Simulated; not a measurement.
H$_{4}$Al$_{2}$F$_{4}$N$_{2}$, singlet, geometry from GFN2-xTB (such geometries of metal compounds can be far from the true shape); B3LYP5/STO-3G.

Input for the program:
Input:
```yaml
crystal:
  periodic: [false, false, false]
  atoms:
    - {symbol: Al, position_ang: [1.33960302, -0.03754370, -0.02290209]}
    - {symbol: Al, position_ang: [-1.33960302, 0.03754370, 0.02290209]}
    - {symbol: N, position_ang: [0.03897850, 1.40301869, -0.02003304]}
    - {symbol: H, position_ang: [0.04165688, 2.00172129, -0.84482882]}
    - {symbol: H, position_ang: [0.07019173, 2.02423356, 0.78734413]}
    - {symbol: F, position_ang: [2.12685349, -0.03881342, 1.41993496]}
    - {symbol: F, position_ang: [2.07594863, -0.07897428, -1.49178681]}
    - {symbol: N, position_ang: [-0.03897850, -1.40301869, 0.02003304]}
    - {symbol: H, position_ang: [-0.07019173, -2.02423356, -0.78734413]}
    - {symbol: H, position_ang: [-0.04165688, -2.00172129, 0.84482882]}
    - {symbol: F, position_ang: [-2.07594863, 0.07897428, 1.49178681]}
    - {symbol: F, position_ang: [-2.12685349, 0.03881342, -1.41993496]}
basis:
  gaussian:
    orbitals: STO-3G
hamiltonian:
  xc: b3lyp5
accuracy: high
```

Question: Write the output that the program gives for this input, abridged.

Answer: 
```
Functional definition: B3LYP5
1201 factors; integrals over basis functions are off by at most 3.8e-8 eV
mean field evaluation 1: about -26744.6051 eV, gradient 4.0e1 eV
mean field evaluation 2: about -26744.6815 eV, gradient 4.3e1 eV
mean field evaluation 4: about -26750.3887 eV, gradient 1.1e0 eV
mean field evaluation 8: about -26750.3605 eV, gradient 4.0e-3 eV
mean field evaluation 16: about -26750.3605 eV, gradient 7.4e-8 eV
mean field -26750.36051549 eV, -983.0576168988 hartree, gradient 6.5e-9 eV, S^2 0.000000; 0 other end points of the search recorded, 0 dependent functions left out
reference -26750.36054962 eV, -983.0576181529 hartree; 40, 40 occupied and 12, 12 virtual orbitals, 1201 factors
Total energy: -26750.36054962 eV, -983.0576181529 hartree
```
